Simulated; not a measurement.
Values are calculated unless marked as measured or tabulated.
Species: No10+. Configuration: [Rn] 5f6. Level of theory: scalar-relativistic Kohn-Sham, PBEsol, spin-polarised, spherical densities, finite nucleus; open shells are filled with parallel spins first (spin-orbit coupling, left out, can overturn this in heavy ions); Fermi nuclear charge, rms radius 5.9 fm (estimated from 0.836 A^(1/3) + 0.57 fm) (a radial shooting solver on a logarithmic mesh with Libxc functionals).

Normalised radial functions P(r) = r R(r), r in bohr:

| r | 5d up |
|---|---|
| 0.00116 | 0.0001 |
| 0.001547 | 0.0002 |
| 0.002048 | 0.0003 |
| 0.002731 | 0.0007 |
| 0.003642 | 0.0014 |
| 0.004819 | 0.0030 |
| 0.006428 | 0.0062 |
| 0.008573 | 0.0128 |
| 0.01134 | 0.0255 |
| 0.01513 | 0.0505 |
| 0.02002 | 0.0945 |
| 0.0267 | 0.1711 |
| 0.03561 | 0.2876 |
| 0.04712 | 0.4313 |
| 0.06284 | 0.5626 |
| 0.08382 | 0.5711 |
| 0.1109 | 0.3375 |
| 0.1479 | -0.1728 |
| 0.1973 | -0.7020 |
| 0.261 | -0.7730 |
| 0.3482 | -0.1241 |
| 0.4643 | 0.8689 |
| 0.6144 | 1.4083 |
| 0.8195 | 1.1866 |
| 1.093 | 0.6000 |
| 1.446 | 0.1866 |
| 1.929 | 0.0301 |
| 2.572 | 0.0022 |
| 3.404 | 0.0001 |

5d up: eigenvalue -333.69 eV, 2 radial nodes at r = 0.136, 0.361 bohr, <r> = 0.695 bohr, 90 % of the charge inside 1.000 bohr.

Cost: the calculation behind this took 0.46 s (wall time) on one thread (processor not recorded).
